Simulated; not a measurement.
Born–Oppenheimer molecular dynamics of Cl₂FGeH (5 atoms, charge 0, multiplicity 1). It goes on from the last frame of an earlier run, with new velocities.

All numbers below come from RKS PBE/def2-SVP.

```
ensemble        : NVT, Langevin thermostat
time step       : 0.25 fs
steps asked     : 250
set temperature : 400 K
friction        : 0.01 /fs
seed            : 577892
```

Frames 5 fs apart, positions in Å, forces in eV/Å.

Velocities at 2.5 fs (Å/ps):

```
Ge 2.34 0.84 4.35
H -59.74 -4.77 17.95
Cl 0.26 -2.27 -1.03
Cl -1.88 2.30 -6.49
F 1.18 -1.67 -5.46
```

```xyz
5
Properties=species:S:1:pos:R:3:forces:R:3 time_fs=2.5 energy_less_start_eV=-0.195 T=677
Ge -0.009 0.184 0.166 1.12 -1.04 1.90
H 1.156 0.967 1.063 -2.00 -0.27 0.21
Cl 1.986 0.073 -0.935 -0.96 -0.65 -0.75
Cl -1.760 1.286 -0.745 1.13 -0.94 0.47
F -0.515 -1.507 1.044 0.71 2.89 -1.83
5
Properties=species:S:1:pos:R:3:forces:R:3 time_fs=7.5 energy_less_start_eV=-0.814 T=1429
Ge 0.005 0.187 0.191 -0.78 -2.33 -0.52
H 0.719 0.950 1.213 0.07 0.99 1.53
Cl 1.986 0.059 -0.940 -1.47 -0.32 0.05
Cl -1.768 1.297 -0.771 1.48 -1.16 0.66
F -0.502 -1.500 1.008 0.70 2.82 -1.72
5
Properties=species:S:1:pos:R:3:forces:R:3 time_fs=12.5 energy_less_start_eV=-1.195 T=1952
Ge 0.018 0.185 0.216 -0.52 -0.20 1.26
H 0.245 1.061 1.574 0.01 -0.57 -1.04
Cl 1.979 0.041 -0.945 -1.64 -0.03 0.67
Cl -1.763 1.305 -0.789 1.54 -1.21 0.54
F -0.484 -1.456 0.956 0.62 2.02 -1.44
5
Properties=species:S:1:pos:R:3:forces:R:3 time_fs=17.5 energy_less_start_eV=-1.052 T=1666
Ge 0.033 0.176 0.246 -1.22 1.62 1.07
H -0.194 1.055 1.702 0.95 -0.79 -1.57
Cl 1.958 0.019 -0.954 -1.49 0.10 0.89
Cl -1.738 1.306 -0.808 1.49 -1.18 0.39
F -0.464 -1.393 0.895 0.27 0.26 -0.79
5
Properties=species:S:1:pos:R:3:forces:R:3 time_fs=22.5 energy_less_start_eV=-0.920 T=1609
Ge 0.042 0.173 0.279 -0.24 3.06 -2.72
H -0.392 0.916 1.489 0.85 0.98 1.16
Cl 1.925 -0.003 -0.953 -1.32 0.18 0.99
Cl -1.703 1.293 -0.830 1.36 -1.08 0.23
F -0.447 -1.316 0.828 -0.64 -3.14 0.34
5
Properties=species:S:1:pos:R:3:forces:R:3 time_fs=27.5 energy_less_start_eV=-0.875 T=1525
Ge 0.052 0.180 0.308 0.47 6.03 -3.39
H -0.327 0.993 1.509 0.88 0.68 0.91
Cl 1.885 -0.022 -0.935 -0.94 0.20 0.84
Cl -1.653 1.268 -0.852 1.24 -0.98 0.31
F -0.433 -1.269 0.769 -1.66 -5.93 1.33
5
Properties=species:S:1:pos:R:3:forces:R:3 time_fs=32.5 energy_less_start_eV=-1.216 T=2008
Ge 0.066 0.200 0.329 -0.28 6.05 -0.53
H -0.076 1.199 1.720 0.73 -1.24 -1.49
Cl 1.837 -0.035 -0.914 -0.31 0.16 0.43
Cl -1.601 1.236 -0.872 1.15 -0.84 0.56
F -0.436 -1.295 0.725 -1.29 -4.13 1.03
5
Properties=species:S:1:pos:R:3:forces:R:3 time_fs=37.5 energy_less_start_eV=-1.778 T=2566
Ge 0.081 0.232 0.349 -0.97 1.73 0.01
H 0.282 1.133 1.693 -0.04 -0.80 -0.99
Cl 1.788 -0.052 -0.894 0.31 0.09 -0.07
Cl -1.541 1.204 -0.888 0.94 -0.58 0.74
F -0.449 -1.371 0.698 -0.24 -0.44 0.30
5
Properties=species:S:1:pos:R:3:forces:R:3 time_fs=42.5 energy_less_start_eV=-1.587 T=2199
Ge 0.094 0.268 0.370 -2.10 -2.85 -1.99
H 0.590 0.941 1.535 0.30 1.09 1.95
Cl 1.747 -0.071 -0.874 0.91 -0.05 -0.68
Cl -1.470 1.165 -0.894 0.49 -0.18 0.72
F -0.468 -1.454 0.683 0.41 1.99 0.00
5
Properties=species:S:1:pos:R:3:forces:R:3 time_fs=47.5 energy_less_start_eV=-1.202 T=1323
Ge 0.103 0.296 0.386 -0.47 -2.84 1.73
H 0.878 0.916 1.703 -1.30 -0.29 -0.88
Cl 1.716 -0.085 -0.860 1.41 -0.17 -1.10
Cl -1.396 1.124 -0.890 -0.28 0.36 0.32
F -0.482 -1.512 0.683 0.65 2.94 -0.06
5
Properties=species:S:1:pos:R:3:forces:R:3 time_fs=52.5 energy_less_start_eV=-1.009 T=813
Ge 0.107 0.315 0.407 -0.12 -3.69 2.12
H 0.875 0.875 1.730 -1.21 -0.11 -0.75
Cl 1.697 -0.092 -0.850 1.63 -0.20 -1.16
Cl -1.336 1.094 -0.882 -1.00 0.79 -0.17
F -0.482 -1.533 0.690 0.71 3.21 -0.04
5
Properties=species:S:1:pos:R:3:forces:R:3 time_fs=57.5 energy_less_start_eV=-1.025 T=697
Ge 0.114 0.323 0.434 -1.20 -5.19 -0.79
H 0.638 0.850 1.649 0.40 1.17 2.18
Cl 1.692 -0.101 -0.847 1.56 -0.11 -0.85
Cl -1.293 1.067 -0.874 -1.45 1.03 -0.56
F -0.471 -1.516 0.704 0.70 3.10 0.02
```

Of the whole run (62 fs, mean temperature of the second half 1547 K): The mean temperature of the second half is 287 % above the set value. A run of 0.062 ps of so small a system gives no equilibrium averages.

The run took 4.6 min on 2 threads of Arm Neoverse V1, on a shared host, peak memory 0.18 GiB.
